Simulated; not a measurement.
Reactions of `[CH3][GaH][BH]CO`.

Isolated molecules relaxed with PBE0-D4/def2-TZVP; ΔE leaves out vibrations. CCSD(T)/CBS adds triple-zeta CCSD(T) − MP2 to the extrapolated MP2 energy (def2 sets, frozen cores). This one scheme is used for every species. Double bonds are as drawn, so ΔE can hold a change between cis and trans. DFT in def2-TZVPP. For Ga outer-core shells are correlated without core-valence functions, which leaves a few kJ/mol of doubt a bond. Scalar relativity is left out up to krypton. One conformer a species, not always the lowest. Close contacts that the SMILES don't draw, and that count in the energies: O···Ga 2.46 Å in `[CH3][GaH][BH]CO`; O···B 1.68 Å in `BCO`; B···O 1.69 Å in `OCBBCl`.

```
                                                                       reaction  CCSD(T)/CBS(def2) (kcal/mol)
       `[CH3][GaH][BH]CO` + `C/N=C\[SiH3]` → `[CH3][GaH]/[N]=C\[SiH3]` + `CBCO`                         -24.6
                      `[CH3][GaH][BH]CO` + `CBCl` → `C[BH][GaH][CH3]` + `OCBCl`                           5.0
             `[CH3][GaH][BH]CO` + `C[SiH2]N` → `[BH2][GaH][CH3]` + `C[SiH2]NCO`                          14.2
                            `[CH3][GaH][BH]CO` + HCl → `[CH3][GaH][Cl]` + `BCO`                         -31.7
                 `[CH3][GaH][BH]CO` + `F[SiH3]` → `OCB[SiH3]` + `[CH3][GaH][F]`                             ?
            `[CH3][GaH][BH]CO` + disiloxane → `OCBO[SiH3]` + `[CH3][GaH][SiH3]`                         -11.3
                             `[CH3][GaH][BH]CO` + H–F → `[CH3][GaH][F]` + `BCO`                         -23.5
                        `[CH3][GaH][BH]CO` + CH₃NH₂ → `C[NH][GaH][CH3]` + `BCO`                         -13.3
`[CH3][GaH][BH]CO` + `[OH][GaH][F]` → `O[CH2][Ga]([OH])[F]` + `[BH2][GaH][CH3]`                             ?
               `[CH3][GaH][BH]CO` + `[SiH3]BCl` → `[CH3][GaH][SiH3]` + `OCBBCl`                             ?
```

(1) Fill in the missing values. (Best estimate.)

Largest T1 diagnostic: 0.015, for `[CH3][GaH]/[N]=C\[SiH3]`.

Answers

(1) The calculation gave: `[CH3][GaH][BH]CO` + `F[SiH3]` → `OCB[SiH3]` + `[CH3][GaH][F]`: +10.7 kcal/mol; `[CH3][GaH][BH]CO` + `[OH][GaH][F]` → `O[CH2][Ga]([OH])[F]` + `[BH2][GaH][CH3]`: +10.2 kcal/mol; `[CH3][GaH][BH]CO` + `[SiH3]BCl` → `[CH3][GaH][SiH3]` + `OCBBCl`: -4.6 kcal/mol.

Wall times of runs on species here (2 to 14 atoms): PBE0-D4/def2-TZVPP single point (26 runs), 0.15 to 4.9 s each on 2 to 4 threads, plus one NVIDIA H100 GPU for 2 of the runs; PBE0-D4/def2-TZVP relaxation (26 runs), 0.65 to 76 s each on 2 to 4 threads, plus one NVIDIA H100 GPU for 2 of the runs; CCSD(T)/def2-TZVPP single point (26 runs), 0.25 s to 8.7 min each on 2 to 4 threads, plus one NVIDIA H100 GPU for 4 of the runs; PBE0-D4/def2-TZVP vibrational analysis (19 runs), 1.2 s to 3.1 min each on 2 to 4 threads. They ran on various AMD EPYC, Arm Neoverse and Intel Xeon processors (where recorded). Some hosts and some GPUs were shared, and the program was a development build.
